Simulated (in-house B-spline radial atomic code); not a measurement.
Radial electron density of At-, [Xe] 4f14 5d10 6s2 6p6. All numbers are computed (scalar-relativistic (X2C) Hartree-Fock, spin-polarised, averaged over the determinants with the given up and down occupations; Fermi nucleus of rms radius 5.53912 fm) with a radial B-spline atomic code at the basis-set limit, not measured.

One-electron X2C: radii and densities carry no picture-change correction, so inner-shell <1/r> comes out high (for 1s by about 2 % at Z = 33, 5 % at 54, 10 % at 75, 30 % at 118) and <r> low.

Columns: r (bohr), 4πr²n(r) (electrons per bohr), bar.

```
0.000235    4.005 #
0.000295     5.41 #
 0.00037    7.256 ##
0.000464    9.676 ###
0.000582    12.84 ###
0.000731    16.97 #####
0.000916    22.22 ######
 0.00115    28.92 ########
 0.00144    37.18 ##########
 0.00181    47.42 #############
 0.00227    59.43 ################
 0.00284    72.92 ####################
 0.00357    87.75 ########################
 0.00448    102.3 ############################
 0.00561    114.9 ###############################
 0.00704    123.6 ##################################
 0.00883    126.3 ##################################
  0.0111    122.3 #################################
  0.0139    113.9 ###############################
  0.0174    106.3 #############################
  0.0219    107.1 #############################
  0.0274    121.2 #################################
  0.0344    144.5 #######################################
  0.0431    161.7 ############################################
  0.0541      158 ###########################################
  0.0679    137.5 #####################################
  0.0851    126.9 ###################################
   0.107    141.6 #######################################
   0.134    153.8 ##########################################
   0.168      130 ###################################
   0.211    93.93 ##########################
   0.264    92.72 #########################
   0.331    106.1 #############################
   0.416    87.42 ########################
   0.522    51.34 ##############
   0.654    33.16 #########
   0.821     28.4 ########
    1.03    21.03 ######
    1.29     12.2 ###
    1.62    7.008 ##
    2.03    4.849 #
    2.55    3.343 #
     3.2    1.927 #
    4.01   0.8879 
    5.03    0.321 
    6.31  0.08888 
    7.91  0.01801 
    9.92 0.002458
```

On this grid the curve has 4 maxima, near 0.00883, 0.0431, 0.134, 0.331 bohr.

The 6s down radial function P(r) = rR(r), positive near the nucleus:

```json
{"r (bohr)": "0.000235", "P": "0.02176"}
{"r (bohr)": "0.00037", "P": "0.02926"}
{"r (bohr)": "0.000582", "P": "0.03884"}
{"r (bohr)": "0.000916", "P": "0.05089"}
{"r (bohr)": "0.00144", "P": "0.06536"}
{"r (bohr)": "0.00227", "P": "0.08147"}
{"r (bohr)": "0.00357", "P": "0.09614"}
{"r (bohr)": "0.00561", "P": "0.1029"}
{"r (bohr)": "0.00883", "P": "0.0902"}
{"r (bohr)": "0.0139", "P": "0.04288"}
{"r (bohr)": "0.0219", "P": "-0.04359"}
{"r (bohr)": "0.0344", "P": "-0.1283"}
{"r (bohr)": "0.0541", "P": "-0.1051"}
{"r (bohr)": "0.0851", "P": "0.08514"}
{"r (bohr)": "0.134", "P": "0.1843"}
{"r (bohr)": "0.211", "P": "-0.1195"}
{"r (bohr)": "0.331", "P": "-0.2276"}
{"r (bohr)": "0.522", "P": "0.3041"}
{"r (bohr)": "0.821", "P": "0.2315"}
{"r (bohr)": "1.29", "P": "-0.5815"}
{"r (bohr)": "2.03", "P": "-0.7734"}
{"r (bohr)": "3.2", "P": "-0.3566"}
{"r (bohr)": "5.03", "P": "-0.07189"}
{"r (bohr)": "7.91", "P": "-0.005919"}
```

The run behind this took 0.49 s of wall time on one thread (processor not recorded).
